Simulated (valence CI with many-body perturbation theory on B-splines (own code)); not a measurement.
Results of a calculation; reference values are marked as such.
## From CI to CI+MBPT in Rg⁹⁷⁺

Level of theory: valence CI with perturbative core correlation (CI+MBPT): four valence electrons over a frozen Dirac-Fock core [Ne], a basis of 11 s, 11 p, 9 d, 7 f, 5 g, 2 h, 1 i functions for each j, with the one-electron correlation potential Σ1 (screened to all orders), the two-electron term Σ2, the three-electron term Σ3, Breit, model QED; selected single and double excitations, second order for the rest (own B-spline code, finite nucleus).

No measured spectrum was set against this ion. As an estimate, large intervals hold to a few tenths of a per cent, small ones and those within an open d or f shell to about a per cent. The start configuration was taken from a lighter ion of the sequence.

Each rung adds one term. CI alone is the Dirac-Coulomb CI over the frozen core; QED comes last and gives the full result, which names the levels. Energies are above (3s^2 3p1/2^2) J=0 on the same rung, in Ry.

Levels are named by their leading jj configuration (3d3/2^4 stands for four electrons in 3d with j = 3/2), which in mixed levels can hold well under half, so a name can repeat and another be missing. Letters in brackets count levels of one name in rising energy.

```csv
Level,CI alone
(3s^2 3p1/2 3p3/2) J=1,210.49
(3s^2 3p1/2 3p3/2) J=2,211.57
(3s 3p1/2^2 3p3/2) J=2,234.60
(3s 3p1/2^2 3p3/2) J=1,237.21
(3s^2 3p1/2 3d3/2) J=2,238.26
(3s^2 3p1/2 3d3/2) J=1,244.92
(3s 3p1/2^2 3d3/2) J=1,262.73
(3s 3p1/2^2 3d3/2) J=2,263.87
(3s^2 3p1/2 3d5/2) J=2,279.71
(3s^2 3p1/2 3d5/2) J=3,280.30
(3s 3p1/2^2 3d5/2) J=3,303.95
(3s 3p1/2^2 3d5/2) J=2,305.78
(3s^2 3p3/2^2) J=2,423.21
(3s^2 3p3/2^2) J=0,425.56
(3s 3p1/2 3p3/2^2) J=2 [a],443.45
(3s 3p1/2 3p3/2^2) J=3,446.22
```

(1) What do these energies become with core correlation, Breit and QED?

(2) How does the ionisation energy move along the ladder, and which term matters most?

## Answers

(1) (3s^2 3p1/2 3p3/2) J=1 208.15 (-2.333); (3s^2 3p1/2 3p3/2) J=2 209.09 (-2.480); (3s 3p1/2^2 3p3/2) J=2 232.30 (-2.302); (3s 3p1/2^2 3p3/2) J=1 234.84 (-2.367); (3s^2 3p1/2 3d3/2) J=2 235.24 (-3.012); (3s^2 3p1/2 3d3/2) J=1 242.15 (-2.766); (3s 3p1/2^2 3d3/2) J=1 260.08 (-2.647); (3s 3p1/2^2 3d3/2) J=2 261.10 (-2.776); (3s^2 3p1/2 3d5/2) J=2 276.25 (-3.455); (3s^2 3p1/2 3d5/2) J=3 276.62 (-3.681); (3s 3p1/2^2 3d5/2) J=3 300.50 (-3.451); (3s 3p1/2^2 3d5/2) J=2 302.44 (-3.340); (3s^2 3p3/2^2) J=2 418.56 (-4.648); (3s^2 3p3/2^2) J=0 421.07 (-4.482); (3s 3p1/2 3p3/2^2) J=2 [a] 438.91 (-4.536); (3s 3p1/2 3p3/2^2) J=3 441.38 (-4.842).

(2) CI alone 18909, + Σ1 18911, + Σ2 18912, + Σ3 18911, + Breit 18859, + QED 18853 eV. The largest step is Breit, -53 eV.

Time and hardware: the run behind this took 3 min on one thread of Arm Neoverse V2. The host was shared, so the time is rough.
